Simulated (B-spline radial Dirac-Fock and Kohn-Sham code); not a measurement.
# Relativistic shifts of the levels of Ra⁺

System: Ra⁺ in the configuration [Rn] 7s1.

Both columns are ΔSCF binding energies of the configuration average from an atomic code on a B-spline grid: non-relativistic Hartree-Fock with a point nucleus, and Dirac-Fock with a finite nucleus and the Coulomb interaction alone, averaged over the two j levels with weights 2j+1.

```csv
shell,Hartree-Fock (eV),Dirac-Fock (eV),shift (eV),shift (%)
1s,92137.9,104552.7,+12414.87,+13.47
2s,15945.2,19337.4,+3392.20,+21.27
2p,15375.2,16532.8,+1157.66,+7.53
3s,3999.2,4861.2,+861.98,+21.55
3p,3723.9,4050.3,+326.40,+8.76
3d,3215.2,3183.9,-31.34,-0.97
4s,1008.1,1233.4,+225.34,+22.35
4p,882.4,961.1,+78.68,+8.92
4d,650.3,635.9,-14.39,-2.21
4f,329.4,296.0,-33.49,-10.17
5s,224.7,272.1,+47.34,+21.07
5p,175.9,187.4,+11.43,+6.50
5d,90.70,82.89,-7.81,-8.61
6p,26.26,26.66,+0.40,+1.54
7s,8.54,9.45,+0.91,+10.61
```

Relativity binds 1s, 2s, 2p, 3s, 3p, 4s, 4p, 5s, 5p, 6p, 7s more strongly, among those listed most of all 4s in relative terms, and 3d, 4d, 4f, 5d more weakly, because the contracted s and p shells screen the nucleus better.

Values without a named source are computed, but for edge energies of neutral atoms, which are taken from tables.
